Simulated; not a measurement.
Two isomers of C2H6GaNSi: A = `N[C]1=C[SiH2][GaH]1`, B = `C/N=[C]1/[SiH2][GaH]1`.

Calculated with an electronic-structure code (gas phase, PBE0-D4/def2-TZVP geometries, no zero-point term in ΔE). CCSD(T)/CBS adds triple-zeta CCSD(T) − MP2 to the extrapolated MP2 energy (def2 sets, frozen cores). DFT in def2-TZVPP. B3LYP here is the variant with VWN-RPA as its local correlation; programs differ in this. For Ga outer-core shells are correlated without core-valence functions, which leaves a few kJ/mol of doubt a bond. Scalar relativity is left out up to krypton. Each species was taken in one conformer, which may not be the lowest.

Q: Which isomer does CCSD(T)/CBS put lower? Give the gap. (An estimate is asked.)

A: Computed: A, by 40.3 kcal/mol.

Q: Give E(B) − E(A) in kcal/mol with PBE-D4, CCSD(T)/def2-TZVPP, ωB97M-V, PBE0-D4, r2SCAN-D4, B3LYP, CCSD/def2-TZVPP. (Estimate.)

A: Computed: PBE-D4 34.7, CCSD(T)/def2-TZVPP 39.3, ωB97M-V 42.1, PBE0-D4 40.3, r2SCAN-D4 37.3, B3LYP 36.5, CCSD/def2-TZVPP 41.1. None reverses the order clearly.

Largest T1 diagnostic: 0.018.

In def2-TZVPP, CCSD(T) changes the Hartree–Fock value by −6.5 kcal/mol (the triples alone add −1.9 kcal/mol) and MP2 changes it by −3.9 kcal/mol. From PBE to PBE0 (25 % exact exchange), in def2-TZVPP and without D4, E(B) − E(A) moves by +5.7 kcal/mol.

Wall-clock times of runs on species here (11 atoms): PBE-D4/def2-TZVPP single point (2 runs), 2.7 to 3.3 s each; r2SCAN-D4/def2-TZVPP single point (2 runs), 4.7 to 7 s each; PBE0-D4/def2-TZVP relaxation (2 runs), 66 to 71 s each; CCSD(T)/def2-TZVPP single point (2 runs), 3.4 to 4.4 min each. They ran on 4 threads of AMD EPYC 7B13 or Arm Neoverse V1. The hosts were shared with other jobs. The program was a development build.
